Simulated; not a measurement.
Results of a calculation; reference values are marked as such.
The tantalum ion Ta+, configuration [Xe] 4f14 5d3 6s1.

Level of theory: Dirac Kohn-Sham, PBE, spin-unpolarised, spherical densities, point nucleus; open shells fill j = l - 1/2 first (a radial shooting solver on a logarithmic mesh with Libxc functionals).

Energy parts (eV):
total: -425194.95
kinetic: 477428.20
electron-nucleus: -1060124.72
Hartree: 166132.49
exchange-correlation: -8630.93

Orbitals (lengths in bohr, moments of r in powers of bohr; r(90%) holds 90 % of the orbital's charge):
orbital	occ.	eigenvalue (eV)	r(90%)	<r^4>
1s1/2	2	-67286.30	0.0340	6.202e-07
2s1/2	2	-11558.16	0.122	0.00009334
2p1/2	2	-11045.08	0.108	0.00005640
2p3/2	4	-9774.759	0.118	0.00008124
3s1/2	2	-2652.842	0.300	0.003463
3p1/2	2	-2425.109	0.292	0.003065
3p3/2	4	-2151.627	0.312	0.004018
3d3/2	4	-1767.695	0.285	0.002743
3d5/2	6	-1708.137	0.291	0.002979
4s1/2	2	-546.2553	0.659	0.08218
4p1/2	2	-452.4135	0.676	0.09033
4p3/2	4	-389.4467	0.724	0.1187
4d3/2	4	-235.4067	0.775	0.1554
4d5/2	6	-223.8408	0.792	0.1696
4f5/2	6	-32.5200	1.06	0.6620
4f7/2	8	-30.5388	1.08	0.7218
5s1/2	2	-79.6508	1.59	2.767
5p1/2	2	-52.5414	1.79	4.451
5p3/2	4	-43.8225	1.95	6.288
5d3/2	3	-10.6562	3.30	52.24
5d5/2	0	-10.0270	3.43	60.98
6s1/2	1	-11.5122	4.50	175.8

The highest occupied level is 5d3/2 at -10.656 eV. Summed over all electrons, <r^2> = 53.82 bohr^2, which gives a Langevin (diamagnetic) susceptibility term of -42.6 x 10^-6 cm^3/mol. The density falls to 0.001 e/bohr^3 at r = 4.37 bohr. For comparison, the ionisation energy in NIST's Atomic Spectra Database is 16.2 eV (semi-empirical). In exact Kohn-Sham theory the highest level is minus the ionisation energy, but local and semilocal functionals leave it too shallow, through self-interaction and a potential that decays too fast; potentials with the right tail come closer.

Beside tabulated values, note that spin-unpolarised runs miss the spin-polarisation part of the exchange energy of open shells.

Timing: the run behind this needed 0.27 s of wall time on one thread (processor not recorded).
